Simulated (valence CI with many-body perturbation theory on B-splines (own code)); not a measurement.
# Forbidden lines of Ac¹⁵⁺

Computed by valence CI with perturbative core correlation (CI+MBPT): six valence electrons over a frozen Dirac-Fock core [Xe] 4f14, a basis of 7 s, 7 p, 8 d, 6 f, 4 g, 1 h functions for each j, with the one-electron correlation potential Σ1 (screened to all orders), the two-electron term Σ2, the three-electron term Σ3, Breit, model QED; selected single and double excitations, second order for the rest, scaled by the run's own slope (own B-spline code, finite nucleus).

No measured levels were compared; by estimate terms of the open shell hold to 2 to 4 % of their energy, and close levels can change places. Core correlation moves these levels by up to 2800 cm⁻¹, and in measured spectra 5 to 20 % of such shifts remained as error; rates that hang on mixing are uncertain with them. Not all symmetries were solved, so the list stops early. Among the levels kept, up to 680 cm⁻¹ of a level comes from second order outside the variational space, and about a tenth of that is noise between levels of different J, which matters for small intervals. Only levels of the ground parity were solved; by the run's estimate the other parity begins above the list, which can be wrong where configurations are misplaced.

Lines 1 to 7 of 7 in falling wavelength, among levels below 63604 cm⁻¹, chosen from the decays that carry over 1 % of a level's rate. Wavelengths and rates use the calculated energies, so an error of 2000 cm⁻¹ moves a line at 919.6 nm by 18 % and its rate by three times that or more. Electric multipoles are in the length gauge, E1 and E2 with the static RPA response of the core. S is in atomic units (e²a₀⁴ for E2 and M2, e²a₀⁶ for E3), for M1 in squared Bohr magnetons. Weak lines are less certain than strong ones. Lines between different terms over intervals too small for the method are left out, as are lines whose strength nearly cancels.

Levels are named by their leading jj configuration (3d3/2^4 stands for four electrons in 3d with j = 3/2), which in mixed levels can hold well under half, so a name can repeat and another be missing.

```json
{"λ vac (nm)": "919.6", "Upper": "(5d3/2^4 5d5/2^2) J=2", "Lower": "(5d3/2^4 5d5/2^2) J=4", "Type": "E2", "A (s⁻¹)": "1.50e-03", "S (a.u.)": "4.40e-01"}
{"λ vac (nm)": "511.8", "Upper": "(5d3/2^3 5d5/2^3) J=1", "Lower": "(5d3/2^4 5d5/2^2) J=0", "Type": "M1", "A (s⁻¹)": "1.29e+02", "S (a.u.)": "1.93e+00"}
{"λ vac (nm)": "450.4", "Upper": "(5d3/2^4 5d5/2^2) J=0", "Lower": "(5d3/2^4 5d5/2^2) J=2", "Type": "E2", "A (s⁻¹)": "1.76e-01", "S (a.u.)": "2.91e-01"}
{"λ vac (nm)": "288.6", "Upper": "(5d3/2^3 5d5/2^3) J=3", "Lower": "(5d3/2^4 5d5/2^2) J=2", "Type": "M1", "A (s⁻¹)": "5.21e+02", "S (a.u.)": "3.25e+00"}
{"λ vac (nm)": "239.6", "Upper": "(5d3/2^3 5d5/2^3) J=1", "Lower": "(5d3/2^4 5d5/2^2) J=2", "Type": "M1", "A (s⁻¹)": "2.60e+03", "S (a.u.)": "3.98e+00"}
{"λ vac (nm)": "219.7", "Upper": "(5d3/2^3 5d5/2^3) J=3", "Lower": "(5d3/2^4 5d5/2^2) J=4", "Type": "M1", "A (s⁻¹)": "2.13e+03", "S (a.u.)": "5.87e+00"}
{"λ vac (nm)": "194.2", "Upper": "(5d3/2^3 5d5/2^3) J=4", "Lower": "(5d3/2^4 5d5/2^2) J=4", "Type": "M1", "A (s⁻¹)": "2.90e+03", "S (a.u.)": "7.09e+00"}
```

Timing: the run behind this took 38 min of wall time on one thread of Intel Xeon at 2.3 GHz. The host was shared with other jobs.
